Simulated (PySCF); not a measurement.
**Bonding in `FC[C@@H]1C[C@@H](F)OCC[SiH2]1`**

C6H12F2OSi.
Numbering: `[F:1][CH2:2][C@@H:3]1[CH2:4][C@@H:5]([F:6])[O:7][CH2:8][CH2:9][SiH2:10]1` (hydrogens: H11, H12 on C2; H13 on C3; H14, H15 on C4; H16 on C5; H17, H18 on C8; H19, H20 on C9; H21, H22 on Si10)

Geometry (GFN2-xTB, Å), atoms numbered from 1 in this order:
```xyz
22
C6H12F2OSi angstrom
F      3.544    0.186   -0.449
C      2.568   -0.637    0.073
C      1.185   -0.143   -0.301
C      0.960    1.256    0.273
C     -0.491    1.683    0.088
F     -0.818    1.639   -1.244
O     -1.307    0.846    0.846
C     -2.378    0.170    0.191
C     -1.823   -1.030   -0.563
Si    -0.139   -1.413    0.248
H      2.716   -0.641    1.157
H      2.761   -1.634   -0.330
H      1.156   -0.063   -1.393
H      1.159    1.262    1.346
H      1.618    1.982   -0.209
H     -0.654    2.732    0.397
H     -2.940    0.860   -0.446
H     -3.019   -0.153    1.013
H     -2.504   -1.874   -0.501
H     -1.696   -0.795   -1.619
H     -0.213   -1.501    1.707
H      0.304   -2.714   -0.286
```

Bond orders from the PBE0/pcSseg-1 density (PySCF). Isolated species at its GFN2-xTB geometry (one conformer only).

Task: How far do the computed orders between heavy atoms stray from the drawn ones?

Result: The largest departure is 0.148, at Si10–C3 (drawn single, 0.852). Drawn single, order below 0.88: F1–C2 (0.873), C5–F6 (0.879), O7–C8 (0.859) and Si10–C3 (0.852).

Task: Give the Mayer order of every bond between heavy atoms, beside its length.

Result: 
```csv
bond,drawn as,length (Å),Mayer order
F1–C2,single,1.379,0.873
C2–C3,single,1.515,1.049
C3–C4,single,1.529,0.968
C4–C5,single,1.524,1.033
C5–F6,single,1.372,0.879
C5–O7,single,1.393,0.950
O7–C8,single,1.425,0.859
C8–C9,single,1.522,1.028
C9–Si10,single,1.908,0.893
Si10–C3,single,1.915,0.852
```

Bonds between the same two heavy elements. C–F: all 2 within 0.02 of one another (0.873 to 0.879). C–C: lowest C3–C4 (0.968, 1.529 Å), highest C2–C3 (1.049, 1.515 Å). C–O: lowest O7–C8 (0.859, 1.425 Å), highest C5–O7 (0.950, 1.393 Å). C–Si: lowest Si10–C3 (0.852, 1.915 Å), highest C9–Si10 (0.893, 1.908 Å).

Task: And the bonds to hydrogen?

Result: C–H: 0.92 to 0.96 (10 bonds); H–Si: 0.94 to 0.95 (2 bonds).

Task: Sum the orders of all bonds at each heavy atom with more than one neighbour and set the sums beside the valence in the SMILES.

Result: C2 3.826 (drawn 4), C3 3.789 (drawn 4), C4 3.884 (drawn 4), C5 3.815 (drawn 4), O7 1.809 (drawn 2), C8 3.801 (drawn 4), C9 3.808 (drawn 4), Si10 3.637 (drawn 4). Orders between atoms that aren't bonded are not in these sums.

For a closed shell the Mayer order of atoms A and B is Σ (PS)μν (PS)νμ over the basis functions μ on A and ν on B, with P the density and S the overlap matrix.

These values come from a run that also computed NMR shieldings. Hardware: one thread, Intel Xeon at 2.50 GHz (x86_64), no GPU, on a shared host. Cost: 2.6 min, 1.1 GiB resident at most.
